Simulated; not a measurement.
Consider the ligand exchange at the Al–C bond: `[CH3][AlH][GeH2][CH3]` + HCl → `[CH3][GeH2][AlH][Cl]` + CH₄.

Program: an electronic-structure code. Geometries: PBE0-D4/def2-TZVP. ΔE: electronic, gas phase. CCSD(T)/CBS adds triple-zeta CCSD(T) − MP2 to the extrapolated MP2 energy (def2 sets, frozen cores). This one scheme is used for every species. DFT in def2-TZVPP. B3LYP here is the variant with VWN-RPA as its local correlation; programs differ in this. For Ge outer-core shells are correlated without core-valence functions, which leaves a few kJ/mol of doubt a bond. Scalar relativity is left out up to krypton. Each species was taken in one conformer, which may not be the lowest.

| level | ΔE (kcal/mol) |
| --- | --- |
| B3LYP-D4 | -43.3 |
| ωB97X-V | -42.9 |
| ωB97M-V | -42.7 |
| PBE | -41.6 |
| CCSD/def2-TZVPP | -42.5 |
| CCSD(T)/def2-TZVPP | -42.2 |
| MP2/def2-QZVPP | -43.7 |
| CCSD/CBS(def2) | -43.1 |

(1) What does CCSD(T)/CBS give? (An estimate is asked.)

Largest T1 diagnostic among the species: 0.011.

Results:

(1) Computed: -42.8 kcal/mol. The listed levels differ from it by -0.5, -0.1, 0.1, 1.2, 0.3, 0.6, -0.9, -0.3 kcal/mol.

In def2-TZVPP, CCSD(T) changes the Hartree–Fock value by +4.3 kcal/mol (the triples alone add +0.3 kcal/mol) and MP2 changes it by +3.2 kcal/mol. From PBE to PBE0 (25 % exact exchange), in def2-TZVPP and without D4, ΔE moves by −0.9 kcal/mol.

CCSD(T)/CBS has its own doubt, a few kJ/mol and more with outer-core shells, so smaller differences from it don't rank the levels.

Wall times of runs on species here (2 to 13 atoms): B97M-V/def2-TZVPP single point (2 runs), 0.7 to 1 s each on 2 threads; CCSD(T)/def2-TZVPP single point (4 runs), 0.25 s to 4.2 min each on 2 to 4 threads. They ran on Arm Neoverse V1 or Intel Xeon Platinum 8259CL (where recorded). Some hosts were shared with other jobs. The program was a development build.
